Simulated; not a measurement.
`N=CB[SiH3]` + `[SiH3]Cl` → `[SiH3]BCl` + `N=C[SiH3]` at 400 K and 1 bar (redistribution).

Gas-phase electronic energies from the program, PBE0-D4/def2-TZVP geometries. CBS: MP2 limit from def2 TZ/QZ plus the TZ coupled-cluster correction, frozen cores. This one scheme is used for every species. One conformer a species, not always the lowest.

| species | CCSD(T)/CBS energy (Eh) | H − E (kJ/mol) | S (J/(mol·K)) |
| --- | --- | --- | --- |
| `N=CB[SiH3]` | -410.16748 | 207.4 | 370.5 |
| `[SiH3]Cl` | -750.69636 | 85.8 | 267.3 |
| `[SiH3]BCl` | -776.06195 | 123.7 | 335.4 |
| `N=C[SiH3]` | -384.79808 | 168.5 | 311.1 |

H − E and S are ideal-gas, rigid-rotor, harmonic terms from PBE0-D4/def2-TZVP, for one conformer and one mirror image of each species. 1 Eh = 2625.50 kJ/mol, R = 8.31446 J/(mol·K).

Task: By hand: ΔE, ΔH, ΔS and ΔG.

Result: ΔE = (-776.06195) + (-384.79808) − (-410.16748) − (-750.69636) = 0.00381 Eh = 10.0 kJ/mol. Δ(H − E) = 123.7 + 168.5 − 207.4 − 85.8 = -1.0, so ΔH = 9.0 kJ/mol. ΔS = 335.4 + 311.1 − 370.5 − 267.3 = 8.7 J/(mol·K). ΔG = 9.0 − 400 × (8.7)/1000 = 5.5 kJ/mol.

Task: By hand: the equilibrium constant, and the temperature at which ΔG would vanish if ΔH and ΔS stayed fixed.

Result: log₁₀ K = −ΔG/(RT ln 10) = -0.7. ΔG = 0 at ΔH/ΔS = 1034 K, though so small a ΔH makes that figure unsure.

TΔS isn't small against ΔH here. The sign of ΔG lies within the doubt. A doubt of 5 kJ/mol in ΔE shifts log₁₀ K by 0.7 here. Other conformers and mirror images would add mixing entropy, several J/(mol·K) or more a flexible species. Modes under 60 cm⁻¹, often nearly free rotors, make the harmonic entropy too high. These are equilibria of isolated gas molecules and say nothing of rates. Largest T1 diagnostic: 0.014 (customary marks: 0.02 for closed shells, 0.045 for open ones).

Wall-clock times of runs on species here (5 to 10 atoms): PBE0-D4/def2-TZVP relaxation (4 runs), 5.5 s to 2.4 min each; PBE0-D4/def2-TZVP vibrational analysis (4 runs), 13 s to 4 min each. They ran on 2 threads of various AMD EPYC and Arm Neoverse processors (where recorded). Some hosts were shared, and the program was a development build.
